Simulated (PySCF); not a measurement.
CuF, charge +1, doublet, geometry from GFN2-xTB (such geometries of metal compounds can be far from the true shape) (the multiplicity is a formal guess).

Here is a job for PySCF.
```python
from pyscf import gto, scf, dft

mol = gto.M(
    atom='''
Cu   -0.00000000   -0.00000000   -0.40706850
F     0.00000000    0.00000000    1.31166518
''',
    basis='6-31g**',
    charge=1,
    spin=1,
    verbose=4,
)

mf = dft.UKS(mol)
mf.xc = 'm06l'
mf.kernel()
mf.analyze()
```

### Question
Estimate the nuclear repulsion energy that M06L/6-31G** (PySCF) returns for this input.

### Answer
80.3587 Eh

### Question
What number of basis functions does M06L/6-31G** give?

### Answer
48

### Question
Estimate the HOMO energy that M06L/6-31G** returns for this input.

### Answer
-14.32 eV

### Question
What is the computed total energy (M06L/6-31G**)?

### Answer
-1739.6455 Eh

These values belong to the state on which the SCF converged, which isn't shown to be the lowest.
